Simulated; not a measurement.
Results of a calculation; reference values are marked as such.
Question: The actinium ion Ac3+, [Rn]. Level of theory: non-relativistic Kohn-Sham, PBE, spin-polarised, spherical densities, point nucleus (a radial shooting solver on a logarithmic mesh with Libxc functionals). Every spin shell is full or empty, so the densities are truly spherical. Functionals are evaluated on that one density, not self-consistently. Rank these exchange functionals by their error against the exact value of the orbitals, and give that value: LDA, PBE, revPBE, PW86, OPTX, WC, SOGGA, G96, TPSS.

Answer: Exact: -407.933 hartree. From best to worst, with 100 (|E| - |E exact|)/|E exact| (equal figures are ties): revPBE -0.31, PBE -0.38, G96 +0.43, PW86 -0.47, TPSS -0.50, WC -0.64, SOGGA -1.78, OPTX +1.96, LDA -3.68.

The run behind this took 0.66 s (wall time) on one thread (processor not recorded).
